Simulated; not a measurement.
The numbers below are computed, except where a source is named.
Kinetic energies: the exact non-interacting value of the Kohn-Sham orbitals and orbital-free approximations, in hartree. Species: Fr [Rn] 7s1; Bi [Hg] 6p3; Al3+ [Ne]; C5+ 1s1. Level of theory: non-relativistic Kohn-Sham, PBE, spin-polarised, spherical densities, point nucleus (a radial shooting solver on a logarithmic mesh with Libxc functionals). Every spin shell is full or empty, so the densities are truly spherical. Functionals are evaluated on that one density, not self-consistently.

| functional | Fr | Bi | Al3+ | C5+ |
|---|---|---|---|---|
| exact | 22474.8 | 20094.7 | 239.918 | 17.9613 |
| Thomas-Fermi | 21469 | 19180 | 221.49 | 16.462 |
| von Weizsacker | 7733.7 | 7025.5 | 156.72 | 17.961 |
| TF + vW/9 | 22328 | 19960 | 238.90 | 18.458 |
| TF + vW/5 | 23015 | 20585 | 252.83 | 20.055 |
| LC94 | 22484 | 20101 | 240.38 | 18.367 |
| revAPBEK | 22518 | 20133 | 241.67 | 18.500 |
| Thakkar | 22298 | 19938 | 240.06 | 18.403 |
| PG1 | 25176 | 22553 | 306.18 | 27.891 |
| DePristo-Kress | 22433 | 20057 | 240.22 | 18.486 |

Time and hardware: 4 timed runs behind this took 0.07 to 0.35 s of wall time each, on one thread (processor not recorded).
